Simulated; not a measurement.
Reactions of BrClGaHO, SMILES `[OH][Ga]([Cl])[Br]`.

Gas-phase electronic energies from the program, PBE0-D4/def2-TZVP geometries. CCSD(T)/CBS is the MP2 limit (def2-TZVPP, def2-QZVPP) plus CCSD(T) − MP2 in def2-TZVPP, frozen cores. This one scheme is used for every species, atoms too. Functionals use def2-TZVPP. Open shells (•) are unrestricted, without spin–orbit coupling. Spin–orbit coupling would lower the free atoms: a little for Cl, O; clearly for Br, Ga. For Br, Ga outer-core shells are correlated without core-valence functions, so the limit isn't a true one: a few kJ/mol of doubt a bond, and 10 to 20 or more in all where bonds break to atoms. Scalar relativity is left out up to krypton. One conformer a species, not always the lowest.

```json
{"reaction": "`[OH][Ga]([Cl])[Br]` + CH₃OH → `C[O][Ga]([OH])[Cl]` + HBr", "PBE-D4 (kJ/mol)": "72"}
{"reaction": "`[OH][Ga]([Cl])[Br]` + HBr → `[Cl][Ga]([Br])[Br]` + H₂O", "PBE-D4 (kJ/mol)": "-66"}
{"reaction": "`[OH][Ga]([Cl])[Br]` → Br• + `[OH][Ga][Cl]`•", "PBE-D4 (kJ/mol)": "377"}
{"reaction": "`[OH][Ga]([Cl])[Br]` + dimethylamine → `C[N](C)[Ga]([OH])[Cl]` + HBr", "PBE-D4 (kJ/mol)": "79"}
{"reaction": "`[OH][Ga]([Cl])[Br]` → Br• + Cl• + Ga• + H• + O•", "PBE-D4 (kJ/mol)": "1547"}
{"reaction": "`[OH][Ga]([Cl])[Br]` + NH₃ → `[NH2][Ga]([Cl])[Br]` + H₂O", "PBE-D4 (kJ/mol)": "15"}
{"reaction": "`[OH][Ga]([Cl])[Br]` + H–F → `[OH][Ga]([F])[Cl]` + HBr", "PBE-D4 (kJ/mol)": "47"}
{"reaction": "`[OH][Ga]([Cl])[Br]` + H–F → `[OH][Ga]([F])[Br]` + HCl", "PBE-D4 (kJ/mol)": "35"}
{"reaction": "`[OH][Ga]([Cl])[Br]` + H₂ → `[Cl][GaH][Br]` + H₂O", "PBE-D4 (kJ/mol)": "30"}
{"reaction": "`[OH][Ga]([Cl])[Br]` + H₂S → `[OH][Ga]([SH])[Cl]` + HBr", "PBE-D4 (kJ/mol)": "27"}
```

Problem. Give the CCSD(T)/CBS values in the same order. (Estimate.)

Solution. Computed: 70, -68, 401, 73, 1543, 7, 52, 39, 31, 31 kJ/mol.

Largest T1 diagnostic: 0.015, for `[OH][Ga][Cl]`•.

Wall-clock times of runs on species here (2 to 13 atoms): PBE-D4/def2-TZVPP single point (19 runs), 0.1 to 5.5 s each on 2 to 4 threads, plus one NVIDIA H100 GPU for one of the runs; PBE0-D4/def2-TZVP vibrational analysis (16 runs), 0.15 s to 2.9 min each on 2 to 4 threads, plus one NVIDIA H100 GPU for one of the runs. The processor was AMD EPYC 7R13 (where recorded). Some hosts and some GPUs were shared, and the program was a development build.
